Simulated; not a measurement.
Reactions of BH₇N₂Si, SMILES `NB[SiH2]N`.

Computed with an electronic-structure code on PBE0-D4/def2-TZVP structures; ΔE is electronic, products minus reactants. CCSD(T)/CBS adds triple-zeta CCSD(T) − MP2 to the extrapolated MP2 energy (def2 sets, frozen cores). This one scheme is used for every species. Double bonds are as drawn, so ΔE can hold a change between cis and trans. DFT in def2-TZVPP. B3LYP here is the variant with VWN-RPA as its local correlation; programs differ in this. For Ge, Se outer-core shells are correlated without core-valence functions, which leaves a few kJ/mol of doubt a bond. Scalar relativity is left out up to krypton. One conformer a species, not always the lowest.

| reaction | CCSD(T)/CBS(def2) (kJ/mol) |
| --- | --- |
| `NB[SiH2]N` + `O[SiH3]` → `N[SiH2]O[SiH3]` + `BN` | ? |
| `NB[SiH2]N` + `C[SeH]` → `BN` + `N[SiH2]C[SeH]` | -38 |
| `NB[SiH2]N` + `C#C/N=C/O` → `NB/N=C/O` + `C#C[SiH2]N` | -189 |
| `NB[SiH2]N` + H–F → `NBF` + `N[SiH3]` | -157 |
| `NB[SiH2]N` + `[CH3][Ge]([NH2])([OH])[F]` → `C[SiH2]BN` + `[NH2][Ge]([NH2])([OH])[F]` | 13 |
| `NB[SiH2]N` + `CBN` → `CBNBN` + `N[SiH3]` | -102 |
| `NB[SiH2]N` + `ClB1[SiH2]S1` → `NB[SiH2]Cl` + `NB1[SiH2]S1` | ? |

Question: Fill in the missing values. (An estimate is asked.)

Answer: the program gave: `NB[SiH2]N` + `O[SiH3]` → `N[SiH2]O[SiH3]` + `BN`: -156.7 kJ/mol; `NB[SiH2]N` + `ClB1[SiH2]S1` → `NB[SiH2]Cl` + `NB1[SiH2]S1`: -91.6 kJ/mol.

Largest T1 diagnostic: 0.015, for `C#C/N=C/O`.

Wall times of runs on species here (2 to 13 atoms): PBE0-D4/def2-TZVPP single point (20 runs), 0.15 to 4.2 s each; PBE0-D4/def2-TZVP relaxation (20 runs), 0.76 to 53 s each; CCSD(T)/def2-TZVPP single point (20 runs), 0.25 s to 10 min each; PBE0-D4/def2-TZVP vibrational analysis (18 runs), 1.2 s to 3.2 min each. They ran on 2 to 4 threads of various Arm Neoverse and Intel Xeon processors (where recorded). Some hosts were shared with other jobs. The program was a development build.
